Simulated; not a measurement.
No I, configuration [Rn] 5f14 7s2.

Method: Dirac Kohn-Sham, PBE, spin-unpolarised, spherical densities, point nucleus; computed with a radial shooting solver on a logarithmic mesh with Libxc functionals.

Energy parts (eV):
total: -1001707.35
kinetic: 1320754.42
electron-nucleus: -2674480.50
Hartree: 367916.23
exchange-correlation: -15897.49

Orbitals (lengths in bohr, moments of r in powers of bohr; r(max) is where P^2 peaks):
orbital,occ.,eigenvalue (eV),<1/r>,r(max)
1s1/2,2,-149999.1,151.4,0.006594
2s1/2,2,-29176.00,39.23,0.04101
2p1/2,2,-28199.87,38.99,0.02829
2p3/2,4,-21699.99,25.71,0.03864
3s1/2,2,-7592.460,14.02,0.1167
3p1/2,2,-7153.542,13.87,0.1073
3p3/2,4,-5615.448,10.34,0.1276
3d3/2,4,-4959.455,10.24,0.09730
3d5/2,6,-4669.498,9.621,0.1025
4s1/2,2,-2041.875,5.998,0.2587
4p1/2,2,-1839.225,5.870,0.2539
4p3/2,4,-1417.966,4.662,0.2920
4d3/2,4,-1108.438,4.491,0.2784
4d5/2,6,-1034.765,4.271,0.2888
4f5/2,6,-626.8827,4.038,0.2401
4f7/2,8,-606.1759,3.956,0.2445
5s1/2,2,-471.0325,2.728,0.5241
5p1/2,2,-386.8501,2.609,0.5342
5p3/2,4,-275.9739,2.143,0.6094
5d3/2,4,-155.4631,1.923,0.6423
5d5/2,6,-139.2478,1.833,0.6655
5f5/2,6,-6.9148,1.301,0.7777
5f7/2,8,-4.5860,1.252,0.7950
6s1/2,2,-63.5842,1.124,1.097
6p1/2,2,-38.6002,0.9917,1.188
6p3/2,4,-22.1006,0.7802,1.419
7s1/2,2,-4.1498,0.3334,3.108

The highest occupied level is 7s1/2 at -4.150 eV. Summed over all electrons, <r^2> = 84.95 bohr^2, which gives a Langevin (diamagnetic) susceptibility term of -67.3 x 10^-6 cm^3/mol. For comparison, the ionisation energy in NIST's Atomic Spectra Database is 6.626 eV (measured). In exact Kohn-Sham theory the highest level is minus the ionisation energy, but local and semilocal functionals leave it too shallow, through self-interaction and a potential that decays too fast; potentials with the right tail come closer.

Time and hardware: the calculation behind this took 0.24 s on one thread (processor not recorded).
